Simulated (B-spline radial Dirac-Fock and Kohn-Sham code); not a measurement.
## Pa⁴⁺: non-radiative channels of the 3p1/2 vacancy

System: protactinium as Pa⁴⁺, [Rn] 5f1.

Method: independent-particle radiative and Coulomb Auger rates from relativistic LDA hole-state orbitals, with Dirac-Fock energies. Computed with an atomic code on a B-spline grid. Kinetic energies are configuration averages from the vacuum level; the two-hole energies are estimated from single-hole states.

```
transition  kinetic energy (eV)  width (meV)  share (%)
   M2-M4N2                72.67          831        5.8
   M2-M5N2                239.2          927        6.4
   M2-M4N3                293.6          598        4.1
   M2-M3N6                367.9          485        3.4
   M2-M3N7                379.2          402        2.8
   M2-M4N4                554.7          280        1.9
   M2-M4N5                594.1          426        3.0
   M2-M4N6                940.0         2640       18.3
   M2-M4N7                948.5         4150       28.7
   M2-N2N5               2982.6          239        1.7
```

Coster-Kronig rates are the weakest part of this model and often come out 1.5 to 2.5 times too large. The listed channels hold 76 % of the non-radiative rate. Summed by principal shells, of 14.5 eV in all: MMN 79.3 %, MNN 9.1 %, MMO 7.7 %, MNO 2.3 %, MMP 1.1 %, MNP 0.3 %.
